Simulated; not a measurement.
**Reading a saddle point**

A first-order saddle point of CH₁₀Cl₂O₂Si₂, singlet, PBE0-D4/def2-TZVP, with one imaginary mode of 1019i cm⁻¹:

```xyz
17
angstrom
Si -0.5176 0.4880 0.0281
Si 1.9009 -0.0316 -0.5726
Cl -2.2409 0.1622 -1.1594
Cl 0.1066 2.2715 -1.0962
C -0.8973 1.4401 1.5891
H -0.4285 -2.0880 -0.5397
O -0.5132 -1.1234 0.7503
H 0.4461 -0.9899 -1.2397
O -0.1092 -2.0667 -1.5011
H 2.1358 0.7925 0.6447
H 2.5315 -1.3584 -0.3025
H 2.5016 0.5861 -1.7741
H -1.5056 0.8668 2.2933
H 0.0416 1.7013 2.0849
H -1.4098 2.3692 1.3403
H -1.1494 -1.2209 1.4645
H -0.8925 -1.7989 -2.0100
```

Basis: def2-TZVPP and def2-QZVPP; cores frozen in the correlated methods. Extrapolation: Hartree–Fock as exp(−7.88 √X), correlation as X^−2.97.

**Question.** Which contacts change along the imaginary mode, and what lies on either side? (Judge from chemistry; the calculation decides.)

**Answer.** Computed: The step is CH₆Cl₂Si₂ ([CH3][Si]([SiH3])([Cl])[Cl]) + H₂O + H₂O → CH₄Cl₂OSi ([CH3][Si]([OH])([Cl])[Cl]) + SiH₄ + H₂O, with the molecules in contact on both sides. Shortening one way: Si1–O7, Si2–H8, H6–O9; lengthening the same way: Si1–Si2, H6–O7, H8–O9.
| pair | one side (Å) | saddle (Å) | other side (Å) |
| --- | --- | --- | --- |
| Si1–O7 | 3.15 | 1.77 | 1.61 |
| Si2–H8 | 4.19 | 1.87 | 1.48 |
| H6–O9 | 1.82 | 1.01 | 0.96 |
| Si1–Si2 | 2.34 | 2.55 | 4.14 |
| H6–O7 | 0.98 | 1.61 | 3.07 |
| H8–O9 | 0.96 | 1.24 | 3.34 |

**Question.** Which side is lower, and how far does the saddle lie above each? (An estimate is asked for; the value comes from the calculation.)

**Answer.** Computed: The side with Si1–O7, Si2–H8, H6–O9 short is lower by 107.1 kJ/mol; the saddle lies 313.5 kJ/mol above it and 206.3 kJ/mol above the other (CCSD(T) at an estimated basis limit (MP2 extrapolated from triple and quadruple zeta, plus CCSD(T) − MP2 in triple zeta); electronic energies).

No T1 diagnostic of these runs exceeds 0.012.

Labels in which every atom is bracketed show which atoms are joined, not bond orders.

For scale, one of the runs: CCSD(T)/def2-TZVPP, 401 basis functions, launched by `dft run in.yaml --threads 4 --pin off --events-out ev --progress --plain --max-ram 66560MiB --backend cuda --devices 0, --max-vram 37GiB`. Hardware: 4 CPU threads of an AMD EPYC 7R13 and a share of one NVIDIA H100, shared host. Wall time 25 s; peak host memory 1 GiB.
